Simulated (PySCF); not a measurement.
PySCF input file for FH₄NSi, SMILES F[SiH2]N, CAM-B3LYP/def2-TZVPD. Coordinates come from a PBE0-D3(BJ)/def2-TZVP optimisation. Other conformers were not sampled.

```python
import numpy as np
from pyscf import gto, scf, dft, lo
from pyscf.data import radii
from pyscf.prop.polarizability import rks as pol

mol = gto.M(
    atom='''
    Si   -0.44372170   -0.08743368    0.00000000
    N     0.31062932    1.43121874   -0.00000000
    F     0.56492013   -1.33543459   -0.00000000
    H    -1.23903668   -0.21144097   -1.24083253
    H    -1.23903668   -0.21144097    1.24083253
    H     0.71574537    1.82366678    0.83343594
    H     0.71574537    1.82366677   -0.83343594
    ''',
    basis='def2-TZVPD',
    charge=0,
    spin=0,
    symmetry=True,
    max_memory=1600,
    verbose=4,
)
mf = dft.RKS(mol, xc='cam-b3lyp').density_fit(auxbasis='def2-universal-jkfit')
mf.grids.level = 3
mf.conv_tol = 1e-10
mf.max_cycle = 100
mf.kernel()
mf.analyze()

# [left out here: the lines that compute and print the populations, bond orders and multipoles]
```

Log of the run:

```
[...]
MO #61 (A" #21), energy= 0.657624040860686 occ= 0
MO #62 (A" #22), energy= 0.680262544085656 occ= 0
MO #63 (A' #41), energy= 0.6815132871303 occ= 0
MO #64 (A' #42), energy= 0.696123163062982 occ= 0
MO #65 (A' #43), energy= 0.723824493032968 occ= 0
MO #66 (A' #44), energy= 0.747629180751558 occ= 0
MO #67 (A" #23), energy= 0.768381818413068 occ= 0
MO #68 (A' #45), energy= 0.816816059441359 occ= 0
MO #69 (A' #46), energy= 0.835305560042519 occ= 0
MO #70 (A" #24), energy= 0.847082905067223 occ= 0
MO #71 (A' #47), energy= 0.883357514736522 occ= 0
MO #72 (A" #25), energy= 0.901980547812826 occ= 0
MO #73 (A' #48), energy= 0.931603987634336 occ= 0
MO #74 (A" #26), energy= 0.99913066239119 occ= 0
MO #75 (A' #49), energy= 1.05036712864316 occ= 0
MO #76 (A' #50), energy= 1.09706427161598 occ= 0
MO #77 (A" #27), energy= 1.13073670813194 occ= 0
MO #78 (A' #51), energy= 1.13479796751072 occ= 0
MO #79 (A' #52), energy= 1.1652285884738 occ= 0
MO #80 (A" #28), energy= 1.19443715217453 occ= 0
MO #81 (A' #53), energy= 1.21224621116891 occ= 0
MO #82 (A" #29), energy= 1.23998890040344 occ= 0
MO #83 (A' #54), energy= 1.25917440383952 occ= 0
MO #84 (A' #55), energy= 1.33952497490989 occ= 0
MO #85 (A" #30), energy= 1.36020960225919 occ= 0
MO #86 (A' #56), energy= 1.38790077510234 occ= 0
MO #87 (A' #57), energy= 1.40901390333712 occ= 0
MO #88 (A" #31), energy= 1.43461074554915 occ= 0
MO #89 (A" #32), energy= 1.49857825294174 occ= 0
MO #90 (A' #58), energy= 1.50508492033801 occ= 0
MO #91 (A" #33), energy= 1.58136351733777 occ= 0
MO #92 (A" #34), energy= 1.60305761841946 occ= 0
MO #93 (A' #59), energy= 1.61445758141626 occ= 0
MO #94 (A' #60), energy= 1.64703350144173 occ= 0
MO #95 (A' #61), energy= 1.72776571226498 occ= 0
MO #96 (A' #62), energy= 1.77720641472916 occ= 0
MO #97 (A" #35), energy= 1.91434838923986 occ= 0
MO #98 (A' #63), energy= 1.94360937798495 occ= 0
MO #99 (A' #64), energy= 1.97876867139009 occ= 0
MO #100 (A' #65), energy= 2.05068980744102 occ= 0
MO #101 (A" #36), energy= 2.12268313736705 occ= 0
MO #102 (A" #37), energy= 2.13163207656048 occ= 0
MO #103 (A' #66), energy= 2.14680982009794 occ= 0
MO #104 (A' #67), energy= 2.24021892061651 occ= 0
MO #105 (A" #38), energy= 2.2475673058081 occ= 0
MO #106 (A' #68), energy= 2.39154792293439 occ= 0
MO #107 (A" #39), energy= 2.39259754712033 occ= 0
MO #108 (A" #40), energy= 2.43422742719515 occ= 0
MO #109 (A' #69), energy= 2.4612464811439 occ= 0
MO #110 (A' #70), energy= 2.54627709135464 occ= 0
MO #111 (A" #41), energy= 2.54777977045149 occ= 0
MO #112 (A' #71), energy= 2.59565882269321 occ= 0
MO #113 (A' #72), energy= 2.67501223450032 occ= 0
MO #114 (A" #42), energy= 2.72592233078105 occ= 0
MO #115 (A" #43), energy= 2.80216031139804 occ= 0
MO #116 (A' #73), energy= 2.82897591177289 occ= 0
MO #117 (A' #74), energy= 2.86478268907582 occ= 0
MO #118 (A' #75), energy= 2.97877259923798 occ= 0
MO #119 (A' #76), energy= 3.03798284627117 occ= 0
MO #120 (A" #44), energy= 3.08682815369446 occ= 0
MO #121 (A' #77), energy= 3.32731584821212 occ= 0
MO #122 (A" #45), energy= 3.44140924649029 occ= 0
MO #123 (A" #46), energy= 3.52110734611687 occ= 0
MO #124 (A' #78), energy= 3.57483095268566 occ= 0
MO #125 (A' #79), energy= 3.91868278687144 occ= 0
MO #126 (A' #80), energy= 4.19809211389352 occ= 0
MO #127 (A' #81), energy= 4.24878251658731 occ= 0
MO #128 (A' #82), energy= 4.3709480421513 occ= 0
MO #129 (A" #47), energy= 4.39377496925319 occ= 0
MO #130 (A' #83), energy= 4.40545824411022 occ= 0
MO #131 (A" #48), energy= 4.52372493487654 occ= 0
MO #132 (A" #49), energy= 4.83219797895375 occ= 0
MO #133 (A' #84), energy= 4.89415358065402 occ= 0
MO #134 (A' #85), energy= 4.98362447172565 occ= 0
MO #135 (A" #50), energy= 5.08303776036892 occ= 0
MO #136 (A' #86), energy= 5.17102401624333 occ= 0
MO #137 (A" #51), energy= 5.41235208900509 occ= 0
MO #138 (A' #87), energy= 5.84304466159897 occ= 0
MO #139 (A" #52), energy= 6.38531788869268 occ= 0
MO #140 (A' #88), energy= 6.39976017394154 occ= 0
MO #141 (A' #89), energy= 6.74381170816035 occ= 0
MO #142 (A" #53), energy= 6.95256865146787 occ= 0
MO #143 (A' #90), energy= 6.95717776974735 occ= 0
MO #144 (A" #54), energy= 6.98111741835956 occ= 0
MO #145 (A' #91), energy= 6.99252706969102 occ= 0
MO #146 (A" #55), energy= 7.06872165391468 occ= 0
MO #147 (A' #92), energy= 7.08206051683457 occ= 0
MO #148 (A' #93), energy= 7.35736563633468 occ= 0
MO #149 (A" #56), energy= 8.5580421098484 occ= 0
MO #150 (A' #94), energy= 8.56159156434811 occ= 0
MO #151 (A" #57), energy= 8.67943918190692 occ= 0
MO #152 (A' #95), energy= 8.71059850467869 occ= 0
MO #153 (A' #96), energy= 8.90544979909 occ= 0
MO #154 (A' #97), energy= 11.8295129475384 occ= 0
MO #155 (A' #98), energy= 32.1078306479034 occ= 0
MO #156 (A' #99), energy= 57.1816526492553 occ= 0
 ** Mulliken pop on meta-lowdin orthogonal AOs  **
 ** Mulliken pop  **
pop of  0 Si 1s           1.99999
pop of  0 Si 2s           1.99962
pop of  0 Si 3s           0.93840
pop of  0 Si 4s           0.00515
pop of  0 Si 5s           0.00067
pop of  0 Si 6s           0.00026
pop of  0 Si 2px          1.99984
pop of  0 Si 2py          1.99984
pop of  0 Si 2pz          1.99985
pop of  0 Si 3px          0.59127
pop of  0 Si 3py          0.47475
pop of  0 Si 3pz          0.82716
pop of  0 Si 4px          0.00891
pop of  0 Si 4py          0.00809
pop of  0 Si 4pz          0.00939
pop of  0 Si 5px          0.00163
pop of  0 Si 5py          0.00304
pop of  0 Si 5pz          0.00076
pop of  0 Si 6px          0.00014
pop of  0 Si 6py          0.00024
pop of  0 Si 6pz          0.00008
pop of  0 Si 3dxy         0.01253
pop of  0 Si 3dyz         0.00517
pop of  0 Si 3dz^2        0.00667
pop of  0 Si 3dxz         0.01302
pop of  0 Si 3dx2-y2      0.01680
pop of  0 Si 4dxy         0.00199
pop of  0 Si 4dyz         0.00171
pop of  0 Si 4dz^2        0.00223
pop of  0 Si 4dxz         0.00280
pop of  0 Si 4dx2-y2      0.00182
pop of  0 Si 5dxy         0.00194
pop of  0 Si 5dyz         0.00005
pop of  0 Si 5dz^2        0.00106
pop of  0 Si 5dxz         0.00080
pop of  0 Si 5dx2-y2      0.00165
pop of  0 Si 4f-3         0.00146
pop of  0 Si 4f-2         0.00034
pop of  0 Si 4f-1         0.00033
pop of  0 Si 4f+0         0.00027
pop of  0 Si 4f+1         0.00107
pop of  0 Si 4f+2         0.00007
pop of  0 Si 4f+3         0.00096
pop of  1 N 1s            1.99991
pop of  1 N 2s            1.30759
pop of  1 N 3s            0.00155
pop of  1 N 4s            0.00229
pop of  1 N 5s            0.00030
pop of  1 N 6s            0.00017
pop of  1 N 2px           1.63532
pop of  1 N 2py           1.50519
pop of  1 N 2pz           1.24838
pop of  1 N 3px           0.01120
pop of  1 N 3py           0.00611
pop of  1 N 3pz           0.00134
pop of  1 N 4px           0.00050
pop of  1 N 4py           0.00122
pop of  1 N 4pz           0.00037
pop of  1 N 3dxy          0.00215
pop of  1 N 3dyz          0.00009
pop of  1 N 3dz^2         0.00119
pop of  1 N 3dxz          0.00108
pop of  1 N 3dx2-y2       0.00118
pop of  1 N 4dxy          0.00016
pop of  1 N 4dyz          0.00096
pop of  1 N 4dz^2         0.00008
pop of  1 N 4dxz          0.00032
pop of  1 N 4dx2-y2       0.00040
pop of  1 N 5dxy          0.00077
pop of  1 N 5dyz          0.00041
pop of  1 N 5dz^2         0.00053
pop of  1 N 5dxz          0.00035
pop of  1 N 5dx2-y2       0.00113
pop of  1 N 4f-3          0.00044
pop of  1 N 4f-2          0.00036
pop of  1 N 4f-1          0.00054
pop of  1 N 4f+0          0.00005
pop of  1 N 4f+1          0.00055
pop of  1 N 4f+2          0.00003
pop of  1 N 4f+3          0.00052
pop of  2 F 1s            1.99996
pop of  2 F 2s            1.84141
pop of  2 F 3s            0.00332
pop of  2 F 4s            0.00118
pop of  2 F 5s            0.00105
pop of  2 F 6s            0.00042
pop of  2 F 2px           1.87371
pop of  2 F 2py           1.84775
pop of  2 F 2pz           1.93309
pop of  2 F 3px           0.00265
pop of  2 F 3py           0.00169
pop of  2 F 3pz           0.00463
pop of  2 F 4px           0.00084
pop of  2 F 4py           0.00147
pop of  2 F 4pz           0.00076
pop of  2 F 5px           0.00076
pop of  2 F 5py           0.00052
pop of  2 F 5pz           0.00088
pop of  2 F 3dxy          0.00385
pop of  2 F 3dyz          0.00133
pop of  2 F 3dz^2         0.00130
pop of  2 F 3dxz          0.00078
pop of  2 F 3dx2-y2       0.00220
pop of  2 F 4dxy          0.00111
pop of  2 F 4dyz          0.00045
pop of  2 F 4dz^2         0.00047
pop of  2 F 4dxz          0.00020
pop of  2 F 4dx2-y2       0.00071
pop of  2 F 5dxy          0.00030
pop of  2 F 5dyz          0.00011
pop of  2 F 5dz^2         0.00035
pop of  2 F 5dxz          0.00010
pop of  2 F 5dx2-y2       0.00028
pop of  2 F 4f-3          0.00007
pop of  2 F 4f-2          0.00004
pop of  2 F 4f-1          0.00004
pop of  2 F 4f+0          0.00002
pop of  2 F 4f+1          0.00003
pop of  2 F 4f+2          0.00000
pop of  2 F 4f+3          0.00011
pop of  3 H 1s            1.12345
pop of  3 H 2s            0.00304
pop of  3 H 3s            0.00080
pop of  3 H 2px           0.00157
pop of  3 H 2py           0.00074
pop of  3 H 2pz           0.00314
pop of  3 H 3px           0.00111
pop of  3 H 3py           0.00076
pop of  3 H 3pz           0.00094
pop of  4 H 1s            1.12345
pop of  4 H 2s            0.00304
pop of  4 H 3s            0.00080
pop of  4 H 2px           0.00157
pop of  4 H 2py           0.00074
pop of  4 H 2pz           0.00314
pop of  4 H 3px           0.00111
pop of  4 H 3py           0.00076
pop of  4 H 3pz           0.00094
pop of  5 H 1s            0.74370
pop of  5 H 2s            0.00399
pop of  5 H 3s            0.00366
pop of  5 H 2px           0.00316
pop of  5 H 2py           0.00191
pop of  5 H 2pz           0.00061
pop of  5 H 3px           0.00158
pop of  5 H 3py           0.00103
pop of  5 H 3pz           0.00053
pop of  6 H 1s            0.74370
pop of  6 H 2s            0.00399
pop of  6 H 3s            0.00366
pop of  6 H 2px           0.00316
pop of  6 H 2py           0.00191
pop of  6 H 2pz           0.00061
pop of  6 H 3px           0.00158
pop of  6 H 3py           0.00103
pop of  6 H 3pz           0.00053
 [note: PySCF takes these on meta-Lowdin orbitals]
 ** Mulliken atomic charges  **
charge of    0Si =      1.05615
charge of    1N =     -0.73477
charge of    2F =     -0.52993
charge of    3H =     -0.13556
charge of    4H =     -0.13556
charge of    5H =      0.23984
charge of    6H =      0.23984
Dipole moment(X, Y, Z, Debye):  0.20847,  1.91050,  0.00000
Mulliken charges [ 0.4173 -0.4166 -0.2739 -0.0816 -0.0816  0.2183  0.2183] spin [0. 0. 0. 0. 0. 0. 0.]
lowdin charges [ 0.3906 -0.122  -0.2351 -0.0404 -0.0404  0.0236  0.0236] spin [0. 0. 0. 0. 0. 0. 0.]
meta_lowdin charges [ 1.0561 -0.7348 -0.5299 -0.1356 -0.1356  0.2398  0.2398] spin [0. 0. 0. 0. 0. 0. 0.]
IAO charges [ 1.2169 -0.8742 -0.5599 -0.1697 -0.1697  0.2782  0.2782] spin [0. 0. 0. 0. 0. 0. 0.]
bond order Si1-N2: Mayer 1.269, Wiberg (Lowdin) 1.535
bond order Si1-F3: Mayer 0.980, Wiberg (Lowdin) 1.888
bond order N2-F3: Mayer -0.005, Wiberg (Lowdin) 0.190
bond order Si1-H4: Mayer 0.993, Wiberg (Lowdin) 0.825
bond order N2-H4: Mayer 0.005, Wiberg (Lowdin) 0.147
bond order F3-H4: Mayer -0.004, Wiberg (Lowdin) 0.153
bond order Si1-H5: Mayer 0.993, Wiberg (Lowdin) 0.825
bond order N2-H5: Mayer 0.005, Wiberg (Lowdin) 0.147
bond order F3-H5: Mayer -0.004, Wiberg (Lowdin) 0.153
bond order Si1-H6: Mayer 0.016, Wiberg (Lowdin) 0.178
bond order N2-H6: Mayer 0.973, Wiberg (Lowdin) 1.101
bond order Si1-H7: Mayer 0.016, Wiberg (Lowdin) 0.178
bond order N2-H7: Mayer 0.973, Wiberg (Lowdin) 1.101
bond order H6-H7: Mayer 0.004, Wiberg (Lowdin) 0.130
dipole / D [0.2085 1.9105 0.    ] traceless quadrupole (Buckingham) / D A [[-0.9258  5.6205  0.    ]
 [ 5.6205 -1.2512  0.    ]
 [ 0.      0.      2.177 ]]
ESP charges [ 0.8685 -1.1174 -0.3396 -0.1336 -0.1336  0.4278  0.4278]
Isotropic polarizability 35.5627450694
Polarizability anisotropy 2.39114050483
 [note: PySCF forms this from the diagonal elements alone (xx 34.548, yy 37.135, zz 35.005 bohr^3); it leaves out xy = 2.097 bohr^3, so the full, rotation-invariant anisotropy is larger]
```

The calculation finished and met its thresholds.
